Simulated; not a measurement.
Problem. Coherent X-ray form factor from a spherical all-electron density. Calculated with a radial shooting solver on a logarithmic mesh with Libxc functionals: non-relativistic Kohn-Sham, r2SCAN, spin-polarised, spherical densities, point nucleus; meta-GGA in the generalised Kohn-Sham scheme.

sin(theta)/lambda (1/angstrom),f0 (electrons)
0.05,101.243
0.1,99.067
0.15,95.730
0.2,91.584
0.25,86.997
0.3,82.284
0.4,73.322
0.5,65.558
0.6,59.017
0.8,48.747
1,41.298
1.25,34.784
1.5,29.929
2,21.979

The species is in the configuration that NIST lists as its ground one. Which atom or ion scatters so?

Solution. The hassium ion Hs6+, [Rn] 5f14 6d2. Extrapolating in s^2 from the first two rows gives f0(0) = 102.0, near the electron count 102; among species with that count, the fall with angle is slower the higher Z, and the table is that of Z = 108; from so few rows the species is fixed only to a neighbour or two.

Run time: the calculation behind this took 0.28 s of wall time on one thread (processor not recorded).
